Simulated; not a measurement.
Reaction (formal exchange of groups at the Al–C bond): `C[CH2][Al]([CH3])[F]` + `OBCF` → `[CH3][Al]([F])[BH]O` + `CCCF`

Gas-phase electronic energies from the program, PBE0-D4/def2-TZVP geometries. CCSD(T)/CBS adds triple-zeta CCSD(T) − MP2 to the extrapolated MP2 energy (def2 sets, frozen cores). DFT in def2-TZVPP. Each species was taken in one conformer, which may not be the lowest.

```csv
species,r2SCANh energy (Eh)
`C[CH2][Al]([CH3])[F]`,-461.44159
`OBCF`,-240.43415
`[CH3][Al]([F])[BH]O`,-483.51933
`CCCF`,-218.33572
```

**Question.** Work out ΔE.

**Answer.** ΔE = (-483.51933) + (-218.33572) − (-461.44159) − (-240.43415) = 0.02069 Eh = +54.3 kJ/mol. CCSD(T)/CBS gives +48.5 kJ/mol.

Largest T1 diagnostic among the species: 0.013.

At CCSD(T), def2-SVP lies −7.5 kJ/mol from the extrapolated value and def2-TZVPP −1.2 kJ/mol. Leaving LDA and LC-ωPBE aside and taking each functional with its dispersion term where it has one, the values, not all of them listed here, spread over 10.0 kJ/mol, from revPBE-D4 to B97M-V.

Wall times of runs on species here: PBE0-D4/def2-TZVP vibrational analysis (4 runs), 71 s to 3.3 min each. They ran on 2 to 4 threads of Arm Neoverse V1 or Intel Xeon Platinum 8175M (where recorded). Some shared hosts; development build.
